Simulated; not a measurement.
The numbers below are computed, except where a source is named.
Rb24+, 13 electrons, occupied as [Ne] 3s2 3p1 (the NIST ground configuration). Code: a radial shooting solver on a logarithmic mesh with Libxc functionals. Model: Dirac Kohn-Sham, BLYP, spin-unpolarised, spherical densities, point nucleus; open shells fill j = l - 1/2 first.

Unscreened Slater integrals over Kohn-Sham orbitals (hartree). Large and small components are both included. Empty in this configuration: 3p3/2.

| integral | value |
|---|---|
| F0(3p1/2,3p1/2) | 2.1463 |
| F0(3p1/2,3s1/2) | 2.1009 |
| G1(3p1/2,3s1/2) | 1.3541 |
| F0(3p1/2,2p3/2) | 2.8362 |
| G2(3p1/2,2p3/2) | 0.30651 |
| F0(3p1/2,2p1/2) | 2.8500 |
| G0(3p1/2,2p1/2) | 0.29071 |
| F0(3p1/2,3p3/2) | 2.1308 |
| G2(3p1/2,3p3/2) | 1.0706 |
| F0(3s1/2,3s1/2) | 2.0640 |
| F0(3s1/2,2p3/2) | 2.7050 |
| G1(3s1/2,2p3/2) | 0.27532 |
| F0(3s1/2,2p1/2) | 2.7157 |
| G1(3s1/2,2p1/2) | 0.27709 |
| F0(3s1/2,3p3/2) | 2.0869 |
| G1(3s1/2,3p3/2) | 1.3564 |
| F0(2p3/2,2p3/2) | 5.9305 |
| F2(2p3/2,2p3/2) | 2.8211 |
| F0(2p3/2,2p1/2) | 6.0075 |
| G2(2p3/2,2p1/2) | 2.8129 |
| F0(2p3/2,3p3/2) | 2.8019 |
| F2(2p3/2,3p3/2) | 0.70539 |
| G0(2p3/2,3p3/2) | 0.28231 |
| G2(2p3/2,3p3/2) | 0.30865 |
| F0(2p1/2,2p1/2) | 6.0884 |
| F0(2p1/2,3p3/2) | 2.8152 |
| G2(2p1/2,3p3/2) | 0.30626 |
| F0(3p3/2,3p3/2) | 2.1157 |
| F2(3p3/2,3p3/2) | 1.0665 |

Time and hardware: the run behind this took 0.09 s (wall time) on one thread of Arm Neoverse N1. The host was shared with other jobs, which can slow a run.
